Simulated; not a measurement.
A set of 12 reactions (redistribution), with CCSD(T)/CBS values in kJ/mol:

| reaction | ΔE |
| --- | --- |
| `[CH3][AlH][C]1(O)BC1` + `F[SiH2]S[SiH3]` → `[CH3][AlH][S][SiH3]` + `OC1([SiH2]F)BC1` | -55.0 |
| `[CH3][SnH2][BH][SiH3]` + `OC[SiH2]Cl` → `[CH3][SnH2][SiH2]Cl` + `OCB[SiH3]` | -38.6 |
| `C[SiH2][SiH2]C=N` + `[OH][SnH2][SH]` → `N=C[SiH2]O` + `C[SiH2][SnH2][SH]` | -100.9 |
| `COB(C)O[SiH3]` + `CC[SiH2]Br` → `COB(C)Br` + `CC[SiH2]O[SiH3]` | 31.0 |
| `C[SiH](F)N[SiH2]F` + `BCC[SiH3]` → `BC[SiH](C)F` + `F[SiH2]NC[SiH3]` | 99.0 |
| `O[SiH](Cl)[SiH](Cl)Cl` + `[F][Hf]([F])([F])[F]` → `O[Si@H](Cl)[Si@H](F)Cl` + `[F][Hf]([F])([F])[Cl]` | -18.4 |
| `[F][Cd][O][SiH3]` + `O[SiH](O)N[SiH2]F` → `[OH][Cd][O][SiH3]` + `O[SiH](F)N[SiH2]F` | -16.8 |
| `[SiH3]OB(S)Cl` + `C[O][Y]([NH2])[O]C` → `NB(S)O[SiH3]` + `C[O][Y]([Cl])[O]C` | -162.7 |
| `CB(O)[SiH2][SiH3]` + `BO[SiH2]F` → `BB(C)O` + `F[SiH2]O[SiH2][SiH3]` | 52.3 |
| `CO[SiH2][SiH2]O` + `O[SiH](O)[O][GeH3]` → `CO[SiH2]O[SiH](O)O` + `O[SiH2][GeH3]` | -124.3 |
| `[SH][Zr]([Cl])([Cl])[Cl]` + `C#C[Si](F)(Cl)Cl` → `C#[C][Zr]([Cl])([Cl])[Cl]` + `F[Si](S)(Cl)Cl` | 46.7 |
| `[OH][W]([OH])([OH])([F])([Cl])[Cl]` + `[OH][Zr]([OH])([Cl])[Br]` → `[OH][W]([OH])([F])([Cl])([Cl])[Cl]` + `[OH][Zr]([OH])([OH])[Br]` | 45.6 |

Isolated molecules relaxed with PBE0-D4/def2-TZVP; ΔE leaves out vibrations. CBS: MP2 limit from def2 TZ/QZ plus the TZ coupled-cluster correction, frozen cores. This one scheme is used for every species. DFT in def2-TZVPP. B3LYP here is the variant with VWN-RPA as its local correlation; programs differ in this. def2 core potentials past Kr. For Br, Cd, Ge, Hf, Sn, W, Y, Zr outer-core shells are correlated without core-valence functions, which leaves a few kJ/mol of doubt a bond. Scalar relativity is left out up to krypton. One conformer a species, not always the lowest.

Give the mean, mean absolute and largest difference (level minus CCSD(T)/CBS, kJ/mol) for: PBE-D4, r2SCAN-D4, PBE0-D4, B3LYP-D4, ωB97X-V, ωB97M-V, PBE0, B3LYP, MP2/def2-TZVPP, SCS-MP2/def2-TZVPP, HF/def2-QZVPP, SCS-MP2/def2-QZVPP, HF/CBS(def2), CCSD/CBS(def2). (Best estimate.)

The program gave:
```tsv
level	mean	mean absolute	largest
PBE-D4	3.8	9.3	-15.5
r2SCAN-D4	1.0	3.3	-6.6
PBE0-D4	1.3	5.1	-10.6
B3LYP-D4	-0.7	2.9	-8.6
ωB97X-V	0.6	4.6	-7.9
ωB97M-V	-0.1	3.3	-6.3
PBE0	1.2	5.0	-10.4
B3LYP	-0.8	3.1	-9.5
MP2/def2-TZVPP	-0.5	3.3	-6.9
SCS-MP2/def2-TZVPP	-0.7	3.1	6.5
HF/def2-QZVPP	-5.6	12.8	-28.6
SCS-MP2/def2-QZVPP	-1.1	2.8	-4.7
HF/CBS(def2)	-5.6	12.8	-28.7
CCSD/CBS(def2)	-1.4	2.4	-6.0
```

The largest T1 diagnostic in the set is 0.022, for `[OH][W]([OH])([F])([Cl])([Cl])[Cl]` (customary mark 0.02).

CCSD(T)/CBS is a level of theory with its own doubt, and the functionals carry their triple-zeta basis error, so these figures describe this set and don't rank the functionals.

Wall-clock times of runs on species here (5 to 15 atoms): PBE-D4/def2-TZVPP single point (48 runs), 1.2 to 15 s each on 2 to 4 threads, plus one NVIDIA H100 GPU for 12 of the runs; wB97X-V/def2-TZVPP single point (48 runs), 3.3 to 18 s each on 2 to 4 threads, plus one NVIDIA H100 GPU for 12 of the runs; MP2/def2-QZVPP single point (46 runs), 2.4 to 53 s each on 2 to 4 threads, plus one NVIDIA H100 GPU for 14 of the runs; PBE0-D4/def2-TZVP vibrational analysis (24 runs), 38 s to 8.5 min each on 2 to 4 threads, plus one NVIDIA H100 GPU for 4 of the runs. They ran on various AMD EPYC, Arm Neoverse and Intel Xeon processors (where recorded). Some hosts and some GPUs were shared, so the times are rough. The program was a development build.
